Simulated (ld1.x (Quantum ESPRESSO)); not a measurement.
# Cutoff test, boron (B), PAW

ld1.x (Quantum ESPRESSO) 7.5 input, shortened:

```
&input
   title='B', zed=5., rel=1, dft='REVPBE', iswitch=3,
   config='[He] 2s2 2p0 3d-2'
 /
 &inputp
   pseudotype=3, lpaw=.true., tm=.true., lloc=-1, rcloc=2.00,
   nlcc=.false.,
   which_augfun='BESSEL', rmatch_augfun=0.65
 /
6
2S  1  0   2.00   0.00  0.90  1.15  0.0
2S  1  0   0.00  -0.10  0.90  1.15  0.0
2P  2  1   0.00   0.00  2.30  2.70  0.0
2P  2  1   0.00   0.10  2.30  2.70  0.0
3D  3  2  -2.00   0.45  2.00  2.30  0.0
3D  3  2  -2.00   2.80  2.00  2.30  0.0
 &test
   configts(1)='2s2 2p0'
 /
```

The pseudo-atom Hamiltonian at the reference potential is diagonalised in spherical Bessel functions j_l(qr) that vanish at 20 bohr, with q² up to the cutoff. All-electron valence levels (Ry): 2s -1.4351, 2p -0.9775.

Task: How do the lowest levels (Ry) of each channel move with the cutoff, and are there ghosts?

Result:

| cutoff (Ry) | s #1 | p #1 | d #1 | f #1 | Σ f·Δε (mRy) |
| --- | --- | --- | --- | --- | --- |
| 8 | -1.3693 | -0.9748 | -0.1659 | -0.0455 | 131.7 |
| 10 | -1.3865 | -0.9770 | -0.1663 | -0.0455 | 97.3 |
| 15 | -1.4147 | -0.9774 | -0.1665 | -0.0455 | 40.9 |
| 18 | -1.4266 | -0.9774 | -0.1666 | -0.0455 | 17.1 |
| 21 | -1.4309 | -0.9775 | -0.1666 | -0.0455 | 8.5 |
| 25 | -1.4333 | -0.9775 | -0.1666 | -0.0455 | 3.7 |
| 35 | -1.4350 | -0.9775 | -0.1666 | -0.0455 | 0.3 |
| 40 | -1.4350 | -0.9775 | -0.1666 | -0.0455 | 0.3 |
| 400 | -1.4351 | -0.9775 | -0.1666 | -0.0455 | 0.0 |

Result: no extra level below or beside the all-electron valence levels (s, p, d, f tested); 10 mRy is reached at 21 Ry and 1 mRy at 30 Ry.

Test run stopped at test 2 of 7 (negative rho).

Time and hardware: the run behind this took 1.5 s on one thread (processor not recorded).
